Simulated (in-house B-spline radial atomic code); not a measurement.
RPA and G0W0 for the tennessine ion Ts²⁺, [Rn] 5f14 6d10 7s2 7p3, highest spin, as one setting changes: the share of exact exchange in the PBE hybrid start. A dash marks a level of low quasi-particle weight. Computed with an all-electron radial atomic-structure program (B-spline basis): all electrons, scalar-relativistic (spin-free one-electron X2C), finite nucleus, each spin shell either full or empty, empty states to l = 9 with an (l + 1/2)⁻⁴ tail; G0W0 by contour deformation at full frequency.

The configuration is carried over from the isoelectronic series.

Without the two-electron picture change, the correlation of inner shells comes somewhat too large for so heavy an element.

Spin-orbit coupling, left out, splits p levels strongly here.

```tsv
share of exact exchange in the PBE hybrid start	mean-field level (eV)	G0W0 level (eV)	RPA correlation (Eh)
0	-22.470	7p up -27.178	-11.433
0.1	-22.971	7p up -27.208	-11.367
0.2	-23.475	7p up -27.231	-11.303
0.3	-23.981	7p up -27.248	-11.239
0.4	-24.489	7p up -27.260	-11.178
0.5	?	?	?
0.6	-25.513	7p up -27.274	-11.058
0.7	-26.028	7p up -27.277	-11
0.8	-26.544	7p up -27.278	-10.943
0.9	?	?	?
1	-27.584	7p up -27.276	-10.833
```

(1) What belongs in the row for 0.9?

(2) What belongs in the row for 0.5?

(3) At what share of exact exchange does G0W0 leave the highest level unchanged?

Results:

(1) mean-field level (eV): -27.063; G0W0 level (eV): 7p up -27.278; RPA correlation (Eh): -10.887.

(2) mean-field level (eV): -25.000; G0W0 level (eV): 7p up -27.268; RPA correlation (Eh): -11.117.

(3) Near 0.94, where the shift changes sign (-0.214 eV at 0.9, +0.308 eV at 1).

Cost: 7 timed runs behind this needed 17 to 19 s of wall time each (median 18 s), on one thread (processor not recorded).
